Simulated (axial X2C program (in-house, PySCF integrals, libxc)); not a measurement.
**RfO at several levels of theory in the non-relativistic limit (speed of light times 100)**

Computed with an in-house all-electron X2C program for linear molecules (integrals from PySCF). The Hamiltonian is the X2C one with the speed of light multiplied by 100, which is the non-relativistic limit. Basis: Rf dyall-v2z [11s10p9d7f], O dyall-v2z [5s5p1d] (cores contracted in-house); Gaussian nuclei, density fitting, unrestricted open shells. Masses: Rf 267 u (mass number), O 15.995 u.

Input:
```json
{
 "zs": [
  104,
  8
 ],
 "q": 0,
 "bas": [
  "dyall-v2z",
  "dyall-v2z"
 ],
 "levels": [
  "PBE0",
  "HF",
  "M06",
  "BHandHLYP"
 ],
 "cc": false,
 "r0": 1.97,
 "npts": 10,
 "nst": 2,
 "ntry": 6,
 "opt": {
  "cfac": 100
 }
}
```
```bash
python so2c.py task.json out
```

Keys: zs atomic numbers; q charge; bas basis sets; levels methods; cc coupled cluster on or off; r0 starting distance in Å; npts points on the curve; nst determinants followed; ntry starts of the search; cfac factor on the speed of light (100 gives the non-relativistic limit). HF also brings MP2.

State, non-rel.: M_S = 1, Λ = 2 (beyond evenly filled blocks: σα, δ+α); electrons by block: σα: 20, σβ: 19, π+α: 11, π+β: 11, π-α: 11, π-β: 11, δ+α: 6, δ+β: 5, δ-α: 5, δ-β: 5, φ+α: 2, φ+β: 2, φ-α: 2, φ-β: 2. Fragments: Rf + O.

```json
{"Hamiltonian": "non-rel.", "level": "PBE0", "Re (Å)": "1.812", "ωe (cm⁻¹)": "901.6", "ωexe (cm⁻¹)": "2.81", "Be (cm⁻¹)": "0.3402", "De (eV)": "7.07", "μ (D)": "-3.53"}
{"Hamiltonian": "non-rel.", "level": "M06", "Re (Å)": "1.817", "ωe (cm⁻¹)": "895.2", "ωexe (cm⁻¹)": "2.73", "Be (cm⁻¹)": "0.3385", "De (eV)": "7.47", "μ (D)": "-3.52"}
{"Hamiltonian": "non-rel.", "level": "BHandHLYP", "Re (Å)": "1.806", "ωe (cm⁻¹)": "920.3", "ωexe (cm⁻¹)": "2.58", "Be (cm⁻¹)": "0.3424", "De (eV)": "6.31", "μ (D)": "-3.76"}
```

Dipoles are positive if O is the positive end.

The state is a single determinant with fixed occupations, the lowest that a limited PBE0 search found. De is counted from the lowest determinant-based energies of the atoms at the same level, without counterpoise correction. PBE0 can misorder states that lie within some tenths of an eV, so this need not be the ground state of the molecule. The nearest other spin-free determinant of the search, M_S = 1, Λ = 0, lies 0.20 eV up at the distance of the search. Without a current term, density functionals place determinants with orbital angular momentum somewhat too high. The stretched end of a curve changes character and is left out.

No reliable constants came from HF (non-rel.), MP2 (non-rel.): no minimum in range, unconverged points, a curve that is not smooth, a change of character along it.

Rough cost a point (non-rel.) on 1 thread(s) of a shared host, integrals apart: PBE0 0.8 s, M06 1.7 s, BHandHLYP 1 s.

The whole task took 2.2 min on 1 thread of Arm Neoverse N1, on a shared host.
